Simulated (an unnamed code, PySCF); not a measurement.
Gas-phase reaction (SMILES): CO[SiH](OC)OC [trimethoxysilane] + O (H2O) → CO[Si](O)(OC)OC + [H][H] (H2); water cleaves one Si-H bond, a model of a ligand-exchange step.

Structures are relaxed separately at B3LYP-D3(BJ)/def2-TZVP in the unnamed code, one conformer each, not searched for the lowest. Correlated levels leave the core frozen unless marked. No spin-orbit coupling. No relativistic terms. Basis-set limits of correlation are two-point, X^-3; Hartree-Fock from the larger set. [CCSD(T)-MP2]/basis is that difference in the basis named. Thermal terms are rigid-rotor harmonic-oscillator values from B3LYP-D3(BJ) frequencies (unnamed code or PySCF) at 298.15 K and 1 atm. 1 Eh = 627.5095 kcal/mol.

```json
[
 {"species": "CO[SiH](OC)OC", "E, RI-MP2/CBS(aug-cc-pV(T+d)Z,aug-cc-pV(Q+d)Z)+[CCSD(T)-MP2]/aug-cc-pV(T+d)Z (unnamed code) (Eh)": "-634.88286", "E, wB97M-V/def2-TZVPD (unnamed code) (Eh)": "-635.61205", "H - E (Eh)": "0.14858"},
 {"species": "O (H2O)", "E, RI-MP2/CBS(aug-cc-pV(T+d)Z,aug-cc-pV(Q+d)Z)+[CCSD(T)-MP2]/aug-cc-pV(T+d)Z (unnamed code) (Eh)": "-76.37791", "E, wB97M-V/def2-TZVPD (unnamed code) (Eh)": "-76.43347", "H - E (Eh)": "0.02495"},
 {"species": "CO[Si](O)(OC)OC", "E, RI-MP2/CBS(aug-cc-pV(T+d)Z,aug-cc-pV(Q+d)Z)+[CCSD(T)-MP2]/aug-cc-pV(T+d)Z (unnamed code) (Eh)": "-710.12530", "E, wB97M-V/def2-TZVPD (unnamed code) (Eh)": "-710.92407", "H - E (Eh)": "0.15597"},
 {"species": "[H][H] (H2)", "E, RI-MP2/CBS(aug-cc-pV(T+d)Z,aug-cc-pV(Q+d)Z)+[CCSD(T)-MP2]/aug-cc-pV(T+d)Z (unnamed code) (Eh)": "-1.17524", "E, wB97M-V/def2-TZVPD (unnamed code) (Eh)": "-1.16077", "H - E (Eh)": "0.01336"}
]
```

Question: Work out ΔE and ΔH at 298.15 K at the first level, then ΔH at the second.

Answer: 
1. ΔE = [(-710.12530) + (-1.17524)] - [(-634.88286) + (-76.37791)] = -0.03977 Eh = -25.0 kcal/mol at RI-MP2/CBS(aug-cc-pV(T+d)Z,aug-cc-pV(Q+d)Z)+[CCSD(T)-MP2]/aug-cc-pV(T+d)Z.
2. The terms H - E add up to -0.00420 Eh, so ΔH = (-0.03977 + (-0.00420))×627.5095 = -27.6 kcal/mol.
3. At wB97M-V/def2-TZVPD the same steps give ΔE = -24.7 and ΔH = -27.3 kcal/mol, a shift of +0.3 from the first level.
4. These values are not checked against measurement here, since the tables used lack a sound gas-phase enthalpy of formation for at least one species.
